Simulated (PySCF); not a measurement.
**Telling isomers of C7H8ClFSi apart by NMR**

Rapidly exchanging positions averaged, one conformer, relativity neglected, gas phase. σ from GIAO-PBE0/pcSseg-1; structure optimised with GFN2-xTB; PySCF 2.14.

Scale: TMS for $^{1}$H (σref 31.72) and $^{13}$C (σref 186.93) (reference shieldings calculated alike). Splittings of carbon signals by F and P are missing where no couplings were computed. Where no couplings were computed, multiplicities follow the n + 1 count of equivalent neighbours, and m marks all less simple cases (inequivalent or close neighbours, rings, F or P nearby). Shifts are as computed. Against solution values, carbons near 30 ppm lie about +3 ppm off and those near 130 ppm about +5 ppm; carbons on Cl a further +6 ppm. Of 1309 compounds with measured shifts, 239 miss one by over three times the rms of a fit or turn the order of signals round; such compounds aren't used in these exercises. Carbons bonded to Cl come out too deshielded.

(1) Tabulate the signals of `C#C[C@@]1(Cl)C([SiH2]F)=C[C@@H]1C`, `C/C=C/C1=C(F)[SiH2]C=C1Cl`, `FCc1cccc([SiH3])c1Cl` and their relative energies.

(2) What is the quickest way to tell C/C=C/C1=C(F)[SiH2]C=C1Cl from FCc1cccc([SiH3])c1Cl?

(3) What is the quickest way to tell C#C[C@@]1(Cl)C([SiH2]F)=C[C@@H]1C from FCc1cccc([SiH3])c1Cl?

(4) What is the quickest way to tell C#C[C@@]1(Cl)C([SiH2]F)=C[C@@H]1C from C/C=C/C1=C(F)[SiH2]C=C1Cl?

Results:

(1) 
```json
{"SMILES": "C#C[C@@]1(Cl)C([SiH2]F)=C[C@@H]1C", "carbon types": "3×C 3×CH 1×CH3", "δC": "169.3, 157.1, 87.1, 84.0, 65.5, 57.5, 19.3", "δH": "7.33 (m, 1H), 5.45 (m, 1H), 5.43 (m, 1H), 3.30 (m, 1H), 2.34 (s, 1H), 1.39 (d, 3H)", "E rel. (kcal/mol)": "38.1"}
{"SMILES": "C/C=C/C1=C(F)[SiH2]C=C1Cl", "carbon types": "3×C 3×CH 1×CH3", "δC": "182.4, 160.6, 146.4, 137.1, 127.4, 114.3, 24.7", "δH": "7.14 (m, 1H), 6.66 (m, 1H), 5.53 (m, 1H), 4.64 (m, 2H), 2.09 (d, 3H)", "E rel. (kcal/mol)": "33.4"}
{"SMILES": "FCc1cccc([SiH3])c1Cl", "carbon types": "3×C 3×CH 1×CH2", "δC": "146.6, 141.7, 141.1, 137.9, 132.7, 132.0, 85.6", "δH": "7.96 (m, 1H), 7.84 (d, 1H), 7.64 (m, 1H), 5.92 (m, 2H), 4.57 (s, 3H)", "E rel. (kcal/mol)": "0.0"}
```

Energies are electronic energies at PBE0/pcSseg-1 on these geometries, without zero-point or thermal terms, each for the one conformer computed, which needn't be the lowest.

(2) Both give the same number of carbon signals, but DEPT or the intensities differ. The first has an allylic methyl carbon (CH3) at 24.7 ppm, the second an sp3 CH2 bonded to F, on an aromatic ring at 85.6 ppm. Their most deshielded carbons lie at 182.4 and 146.6 ppm. In the proton spectra the most deshielded non-exchanging signals are 7.14 (m, 1H) and 7.96 (m, 1H).

(3) Both give the same number of carbon signals, but DEPT or the intensities differ. The first has an allylic fully substituted sp3 carbon bonded to Cl (C) at 65.5 ppm, the second an sp3 CH2 bonded to F, on an aromatic ring at 85.6 ppm. Their most deshielded carbons lie at 169.3 and 146.6 ppm. In the proton spectra the most deshielded non-exchanging signals are 7.33 (m, 1H) and 7.96 (m, 1H).

(4) Both give the same number of carbon signals, with the same numbers of each carbon type, so the positions decide. The first has an allylic fully substituted sp3 carbon bonded to Cl (C) at 65.5 ppm, the second an alkene CH at 127.4 ppm. Their most deshielded carbons lie at 169.3 and 182.4 ppm.

Run times: 3 timed runs behind this (PBE0/pcSseg-1 NMR shielding; inputs of 18 atoms) took 85 s to 2 min of wall time each, on one thread of Arm Neoverse N1. The hosts were shared with other jobs, which can slow a run.
